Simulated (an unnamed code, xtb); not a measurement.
**Two isomers of CHClFSi−**

Structure a: `F/[Si-]=C/Cl`, a singlet. Structure b: `[H]/[C-]=[Si](/F)Cl`, a singlet. Both are isolated ions in the gas phase, relaxed with B3LYP-D3(BJ)/def2-SVPD.

Problem. Estimate which is lower in electronic energy at CCSD(T)/def2-SVPD + ΔMP2/def2-TZVPPD, and by roughly how much.

Solution. The CCSD(T)/def2-SVPD + ΔMP2/def2-TZVPPD calculation puts structure a lower, by 0.065 eV.

How the difference moves with the method:

```
                               level                geometry  E(b) − E(a) (eV)  departure from the last row (eV)  job, with rough time for the two
                            GFN2-xTB                GFN2-xTB              −0.607                            −0.671                      optimisation
                           HF/STO-3G                GFN2-xTB              +1.084                            +1.019               single point, 1.1 s
                 r2SCAN-D4/def2-SVPD                GFN2-xTB              +0.087                            +0.022                 single point, 9 s
              B3LYP-D3(BJ)/def2-SVPD  B3LYP-D3(BJ)/def2-SVPD              +0.269                            +0.204             optimisation, 1.8 min
                        HF/def2-SVPD  B3LYP-D3(BJ)/def2-SVPD              +0.483                            +0.418           part of the CCSD(T) run
                       MP2/def2-SVPD  B3LYP-D3(BJ)/def2-SVPD              +0.056                            −0.008           part of the CCSD(T) run
                   CCSD(T)/def2-SVPD  B3LYP-D3(BJ)/def2-SVPD              +0.183                            +0.118                      single point
CCSD(T)/def2-SVPD + ΔMP2/def2-TZVPPD  B3LYP-D3(BJ)/def2-SVPD              +0.065                                                  single point, 69 s
```

As drawn, b has 1 Cl–Si in place of 1 C–Cl.

GFN2-xTB puts the two in the other order. The largest departure from CCSD(T)/def2-SVPD + ΔMP2/def2-TZVPPD is that of HF/STO-3G, 1.019 eV. The last row adds to CCSD(T) the change of the MP2 difference between the two basis sets, here −0.118 eV.

With harmonic frequencies from B3LYP-D3(BJ)/def2-SVPD (ideal gas, rigid rotor, one conformer each, 298.15 K, 1 atm): the zero-point term adds −0.036 eV; ΔH is +0.036 and ΔG +0.018 eV. In free energy the two are nearly level.

The T1 diagnostic of structure b is large, so the coupled-cluster value is less sure. The correlated steps freeze 12 core orbitals. Run with the unnamed code, xtb 6.7.1; the last row on 1 thread of Intel(R) Xeon(R) Processor @ 2.50GHz (Skylake/Cascade Lake) on a shared host.

Wall time of the runs with 5 atoms in the input: unnamed code (12 runs), 0.48 s to 2.8 min each. They ran on one thread of Intel Xeon at 2.5 GHz (Skylake/Cascade Lake). The times give a sense of scale. The machines were shared, so the times are rough. The unnamed code was a development build.
